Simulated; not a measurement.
A set of 12 reactions (group exchange), with CCSD(T)/CBS values in kJ/mol:

```
                                                                    reaction      ΔE
                               `CCBNC` + `C=CC(=O)O` → `CCBC(=O)O` + `C=CNC`   171.8
                            `ClC(Cl)(Cl)Br` + `CCl` → `ClCC(Cl)(Cl)Cl` + HBr   -60.1
`COC(O)[SeH]` + `C[O][SnH]([Cl])[Cl]` → `C[O][Sn]([Cl])([Cl])[SeH]` + `COCO`  -133.6
      `[OH][Al]([OH])[SeH]` + `BN[SiH3]` → `[SiH3]NB[SeH]` + `[OH][AlH][OH]`    48.8
               `C=C=C[SiH2]C` + `C[S][SbH2]` → `C[SiH2][S][SbH2]` + `C=C=CC`   -74.3
                     `C=C(C)CO` + `[Cl][SnH3]` → `O[CH2][SnH2][Cl]` + `C=CC`     7.4
                   `[SiH3]NB[SeH]` + `C[SiH3]` → `[SiH3]C[SeH]` + `BN[SiH3]`   115.5
                   `C=C(C)CO` + `[CH3][AlH2]` → `C=[C](C)[AlH][CH3]` + CH₃OH   -21.6
                       `N#[C][GaH2]` + `N=C(N)N` → `N=[C](N)[GaH2]` + `N#CN`    96.1
                 `C[O][SnH2][F]` + `CC#CNC` → `C[NH][SnH]([F])[O]C` + `C#CC`   -65.3
   `CC(C)N[Si](Cl)(Cl)Cl` + `C=COCCCC` → `C=CO[Si](Cl)(Cl)Cl` + `CCCCNC(C)C`   -15.7
                             `O[SiH2]CCl` + `NC=O` → `NC(=O)[SiH2]CCl` + H₂O   106.2
```

Calculated with an electronic-structure code (gas phase, PBE0-D4/def2-TZVP geometries, no zero-point term in ΔE). CCSD(T)/CBS adds triple-zeta CCSD(T) − MP2 to the extrapolated MP2 energy (def2 sets, frozen cores). This one scheme is used for every species. DFT in def2-TZVPP. B3LYP here is the variant with VWN-RPA as its local correlation; programs differ in this. Elements past krypton have def2 core potentials. For Br, Ga, Sb, Se, Sn outer-core shells are correlated without core-valence functions, which leaves a few kJ/mol of doubt a bond. Scalar relativity is left out up to krypton. One conformer a species, not always the lowest.

Task: Give the mean, mean absolute and largest difference (level minus CCSD(T)/CBS, kJ/mol) for: PBE0-D4, B3LYP-D4, ωB97X-V, B2PLYP, PBE, r2SCAN, B3LYP, HF/def2-TZVPP, SCS-MP2/def2-TZVPP, CCSD(T)/def2-TZVPP, SCS-MP2/def2-QZVPP, HF/CBS(def2), MP2/CBS(def2), CCSD/CBS(def2). (An estimate is asked.)

Result: The calculation gave: 
```
             level  mean  mean absolute  largest
           PBE0-D4   2.0            6.6     28.6
          B3LYP-D4   1.3            5.7     21.1
           ωB97X-V   2.9            5.2     18.5
            B2PLYP   2.6            4.4     16.1
               PBE   1.6           10.3     32.6
            r2SCAN   3.3            6.6     22.5
             B3LYP   3.1            6.9     26.4
     HF/def2-TZVPP   6.7            9.0     28.4
SCS-MP2/def2-TZVPP   2.4            3.2      8.9
CCSD(T)/def2-TZVPP   1.9            3.1      7.8
SCS-MP2/def2-QZVPP   1.4            1.9      7.8
      HF/CBS(def2)   6.5            8.9     29.1
     MP2/CBS(def2)  -0.3            1.8     -5.4
    CCSD/CBS(def2)   0.7            1.3      4.4
```

The largest T1 diagnostic in the set is 0.016, for `NC=O` (customary mark 0.02).

CCSD(T)/CBS is a level of theory with its own doubt, and the functionals carry their triple-zeta basis error, so these figures describe this set and don't rank the functionals.

Wall-clock times of runs on species here (2 to 25 atoms): PBE0-D4/def2-TZVPP single point (45 runs), 0.2 to 14 s each on 2 to 4 threads, plus one NVIDIA H100 GPU for 7 of the runs; B3LYP-D4/def2-TZVPP single point (45 runs), 0.25 to 14 s each on 2 to 4 threads, plus one NVIDIA H100 GPU for 7 of the runs; MP2/def2-QZVPP single point (33 runs), 3.8 to 49 s each on 2 to 4 threads, plus one NVIDIA H100 GPU for 7 of the runs; PBE0-D4/def2-TZVP relaxation (45 runs), 0.8 to 91 s each on 2 to 4 threads, plus one NVIDIA H100 GPU for 7 of the runs; CCSD(T)/def2-TZVPP single point (45 runs), 0.3 s to 14 min each on 2 to 4 threads, plus one NVIDIA H100 GPU for 8 of the runs; PBE0-D4/def2-TZVP vibrational analysis (29 runs), 0.8 s to 3.3 min each on 2 to 4 threads, plus one NVIDIA H100 GPU for one of the runs. They ran on various AMD EPYC, Arm Neoverse and Intel Xeon processors (where recorded). Some hosts and some GPUs were shared with other jobs. The program was a development build.
